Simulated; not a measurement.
# Redistribution: C3H2F4 + C4H8O → C3H3F3 + C4H7FO

Species: C3H2F4 `F/C=C(\F)C(F)F`, singlet; C4H8O (tetrahydrofuran) `C1CCOC1`, singlet; C3H3F3 `F/C=C/C(F)F`, singlet; C4H7FO `FC1CCOC1`, singlet. The partners trade F for H; both sit on C, so the bond types are kept.

Shapes, held fixed at every level: PBE0-D4/def2-TZVP. Flexible molecules stand in one conformer, not always the lowest. Programs: an electronic-structure code. The zero-point and thermal change to 298 K, harmonic and unscaled (PBE0-D4/def2-TZVP), is -0.5 kJ/mol.

| level | kind | ΔH(298 K) (kJ/mol) | less CCSD(T)/CBS estimate | core time (sum over the molecules) |
| --- | --- | --- | --- | --- |
| HF/def2-SVP | Hartree–Fock | -42.9 | -5.2 | – |
| B3LYP-D4/def2-TZVPP | global hybrid | -34.8 | +2.9 | 77 s |
| r2SCAN0-D4/def2-TZVPP | global hybrid | -35.0 | +2.7 | 76 s |
| wB97M-V/def2-TZVPP | range-separated hybrid | -37.1 | +0.6 | 2.9 min |
| MP2/def2-SVP | perturbation theory | -33.4 | +4.3 | – |
| CCSD(T)/def2-SVP | coupled cluster or CI | -33.7 | +4.0 | 2.5 min |
| CCSD(T)/def2-TZVPP | coupled cluster or CI | -36.3 | +1.4 | 73 min |
| CCSD(T)/CBS estimate | coupled cluster or CI | -37.7 | 0.0 | 81 min |

The highest level, CCSD(T)/CBS estimate, gives ΔH(298 K) = -37.7 kJ/mol; the levels span -42.9 to -33.4. The column of differences is taken from that level and isn't an error. No measured value is set beside it here. The CBS estimate extrapolates MP2 from def2-TZVPP and def2-QZVPP and adds CCSD(T) − MP2 in the triple-zeta set, cores frozen. Core time is wall time times threads, on shared x86 and Arm servers, and rough.

Time and hardware: 24 of the runs behind this (inputs of 9 to 13 atoms) needed 2.5 s to 7.5 min of wall time each (median 10 s), on 4 threads of various AMD EPYC and Arm Neoverse processors. Of these: B3LYP-D4/def2-TZVPP single point (4 runs), 2.5 to 8 s each; CCSD(T)/def2-TZVPP single point (4 runs), 2 to 7.5 min each. The times give a sense of scale, and aren't a controlled comparison. The hosts were shared, so the times are rough. The program was a development build.
